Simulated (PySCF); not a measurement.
Intended: HNP (SMILES [NH+]#P), charge +1, singlet, geometry from GFN2-xTB, HF/aug-cc-pVDZ, IEF-PCM(water) (PySCF).

The PySCF input:
```python
from pyscf import gto, scf, solvent

mol = gto.Mole()
mol.atom = '''
    N    -0.000000   -0.000000   -0.904238
    P     0.000000    0.000000    0.549084
    H    -0.000000   -0.000000   -1.906591
'''
mol.basis = 'aug-cc-pvdz'
mol.charge = 1
mol.spin = 0
mol.verbose = 4
mol.build()

mf = scf.RHF(mol)
mf = mf.PCM()
mf.with_solvent.method = 'IEF-PCM'
mf.with_solvent.eps = 1.78
mf.kernel()
```

It wrote (shortened):

```
PySCF version 2.14.0

[INPUT] verbose = 4
[INPUT] num. atoms = 3
[INPUT] num. electrons = 22
[INPUT] charge = 1
[INPUT] spin (= nelec alpha-beta = 2S) = 0
[INPUT] symmetry False subgroup None
[INPUT] Mole.unit = angstrom
[INPUT] Symbol           X                Y                Z      unit          X                Y                Z       unit  Magmom
[INPUT]  1 N      0.000000000000   0.000000000000  -0.904238000000 AA    0.000000000000   0.000000000000  -1.708762171424 Bohr   0.0
[INPUT]  2 P      0.000000000000   0.000000000000   0.549084000000 AA    0.000000000000   0.000000000000   1.037618379381 Bohr   0.0
[INPUT]  3 H      0.000000000000   0.000000000000  -1.906591000000 AA    0.000000000000   0.000000000000  -3.602934821561 Bohr   0.0

nuclear repulsion = 45.1600560228021
number of shells = 21
number of NR pGTOs = 96
number of NR cGTOs = 59
basis = aug-cc-pvdz
ecp = {}

******** <class 'pyscf.solvent._attach_solvent.PCMRHF'> ********
method = PCMRHF
initial guess = minao
damping factor = 0
level_shift factor = 0
DIIS = <class 'pyscf.scf.diis.CDIIS'>
diis_start_cycle = 1
diis_space = 8
diis_damp = 0
SCF conv_tol = 1e-09
SCF conv_tol_grad = None
SCF max_cycles = 50
direct_scf = True
direct_scf_tol = 1e-13
******** <class 'pyscf.solvent.pcm.PCM'> (In testing) ********

WARN: PCM is an experimental feature. It is still in testing.
Features and APIs may be changed in the future.

lebedev_order = 29 (302 grids per sphere)
eps = 1.78
frozen = False
Set gradient conv threshold to 3.16228e-05
Initial guess from minao.
PCM E_diel = -6.86808930502895e-05
Solvent Energy = -6.86808930502895e-05
init E= -395.902005093898
  HOMO = -0.404211696377393  LUMO = -0.0491550651607821  gap/eV = 9.66158
PCM E_diel = -0.051140560382401
Solvent Energy = -0.051140560382401
cycle= 1 E= -395.481548714323  delta_E= 0.42  |g|= 0.297  |ddm|= 1.69
  HOMO = -0.712930049059349  LUMO = -0.165333730015953  gap/eV = 14.90085
PCM E_diel = -0.050305017542589
Solvent Energy = -0.050305017542589
cycle= 2 E= -395.516930755925  delta_E= -0.0354  |g|= 0.0905  |ddm|= 0.444
  HOMO = -0.658170764191653  LUMO = -0.123998272121873  gap/eV = 14.53557
PCM E_diel = -0.050141700319121
Solvent Energy = -0.050141700319121
cycle= 3 E= -395.518681117962  delta_E= -0.00175  |g|= 0.0426  |ddm|= 0.105
  HOMO = -0.664943144585286  LUMO = -0.121656889570032  gap/eV = 14.78357
PCM E_diel = -0.0502164578311904
Solvent Energy = -0.0502164578311904
cycle= 4 E= -395.519154276746  delta_E= -0.000473  |g|= 0.0167  |ddm|= 0.0391
  HOMO = -0.663254465042347  LUMO = -0.121723123102518  gap/eV = 14.73582
PCM E_diel = -0.0501836882079739
Solvent Energy = -0.0501836882079739
cycle= 5 E= -395.519227797323  delta_E= -7.35e-05  |g|= 0.00174  |ddm|= 0.0181
  HOMO = -0.663347553538054  LUMO = -0.121661654892494  gap/eV = 14.74002
PCM E_diel = -0.0501871619042408
Solvent Energy = -0.0501871619042408
cycle= 6 E= -395.519230134685  delta_E= -2.34e-06  |g|= 0.000466  |ddm|= 0.00478
  HOMO = -0.663396064908233  LUMO = -0.12167304345434  gap/eV = 14.74103
PCM E_diel = -0.0501881412831416
Solvent Energy = -0.0501881412831416
cycle= 7 E= -395.519230274077  delta_E= -1.39e-07  |g|= 0.000157  |ddm|= 0.00109
  HOMO = -0.663385884007075  LUMO = -0.121671277552366  gap/eV = 14.74081
PCM E_diel = -0.050188322624115
Solvent Energy = -0.050188322624115
cycle= 8 E= -395.519230286068  delta_E= -1.2e-08  |g|= 2.34e-05  |ddm|= 0.000322
  HOMO = -0.66338454739668  LUMO = -0.121671808935873  gap/eV = 14.74075
PCM E_diel = -0.0501882991637469
Solvent Energy = -0.0501882991637469
cycle= 9 E= -395.519230286289  delta_E= -2.21e-10  |g|= 1.76e-06  |ddm|= 4.99e-05
  HOMO = -0.663384384834495  LUMO = -0.121671666451872  gap/eV = 14.74075
PCM E_diel = -0.0501882963594295
Solvent Energy = -0.0501882963594295
Extra cycle  E= -395.519230286291  delta_E= -1.99e-12  |g|= 5.82e-07  |ddm|= 3.97e-06
converged SCF energy = -395.519230286291
```

Q: What went wrong, and how is it mended?

A: The optical dielectric constant of water was typed for the static one. The run ends without an error, but with the wrong result: -395.51923 Eh against -395.58239 Eh for the correct input (39.63 kcal/mol). Mend: 78.3553.
```diff
 mf.with_solvent.method = 'IEF-PCM'
-mf.with_solvent.eps = 1.78
+mf.with_solvent.eps = 78.3553
 mf.kernel()
```
